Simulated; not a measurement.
`C[SiH]1N=C1F` + `B1CN1` → `CN1BC1` + `FC1=N[SiH2]1` at 298.15 K and 1 bar (substitution at a C–Si bond).

Isolated molecules relaxed with PBE0-D4/def2-TZVP; ΔE leaves out vibrations. CCSD(T)/CBS is the MP2 limit (def2-TZVPP, def2-QZVPP) plus CCSD(T) − MP2 in def2-TZVPP, frozen cores. This one scheme is used for every species.

```json
{"species": "`C[SiH]1N=C1F`", "CCSD(T)/CBS energy (Eh)": "-522.03748", "H − E (kJ/mol)": "169.4", "S (J/(mol·K))": "323.2"}
{"species": "`B1CN1`", "CCSD(T)/CBS energy (Eh)": "-119.91915", "H − E (kJ/mol)": "153.4", "S (J/(mol·K))": "254.8"}
{"species": "`CN1BC1`", "CCSD(T)/CBS energy (Eh)": "-159.17491", "H − E (kJ/mol)": "232.1", "S (J/(mol·K))": "288.2"}
{"species": "`FC1=N[SiH2]1`", "CCSD(T)/CBS energy (Eh)": "-482.75628", "H − E (kJ/mol)": "89.0", "S (J/(mol·K))": "281.8"}
```

H − E and S are ideal-gas, rigid-rotor, harmonic terms from PBE0-D4/def2-TZVP, for one conformer and one mirror image of each species. 1 Eh = 2625.50 kJ/mol, R = 8.31446 J/(mol·K).

Q: By hand: ΔE, ΔH, ΔS and ΔG.

A: ΔE = (-159.17491) + (-482.75628) − (-522.03748) − (-119.91915) = 0.02544 Eh = 66.8 kJ/mol. Δ(H − E) = 232.1 + 89.0 − 169.4 − 153.4 = -1.7, so ΔH = 65.1 kJ/mol. ΔS = 288.2 + 281.8 − 323.2 − 254.8 = -8.0 J/(mol·K). ΔG = 65.1 − 298.15 × (-8.0)/1000 = 67.5 kJ/mol.

Q: By hand: the equilibrium constant, and the temperature at which ΔG would vanish if ΔH and ΔS stayed fixed.

A: log₁₀ K = −ΔG/(RT ln 10) = -11.8. ΔH and −TΔS have one sign here, so there is no such temperature.

The number of gas molecules stays the same, so ΔS is small and ΔH decides. A doubt of 5 kJ/mol in ΔE shifts log₁₀ K by 0.9 here. Other conformers and mirror images would add mixing entropy, several J/(mol·K) or more a flexible species. These are equilibria of isolated gas molecules and say nothing of rates. Largest T1 diagnostic: 0.016 (customary marks: 0.02 for closed shells, 0.045 for open ones).

ΔS is within the doubt of such terms, so its sign, and with it that verdict, could turn.

Wall times of runs on species here (6 to 10 atoms): PBE0-D4/def2-TZVPP single point (4 runs), 1.1 to 4.3 s each; PBE0-D4/def2-TZVP relaxation (4 runs), 7 to 40 s each; MP2/def2-QZVPP single point (3 runs), 8.5 to 32 s each; CCSD(T)/def2-TZVPP single point (4 runs), 8 s to 3.1 min each; PBE0-D4/def2-TZVP vibrational analysis (4 runs), 29 s to 3.3 min each; CCSD(T)/def2-QZVPP single point, 8.6 min. They ran on 2 threads of various AMD EPYC, Arm Neoverse and Intel Xeon processors. The hosts were shared, and the program was a development build.
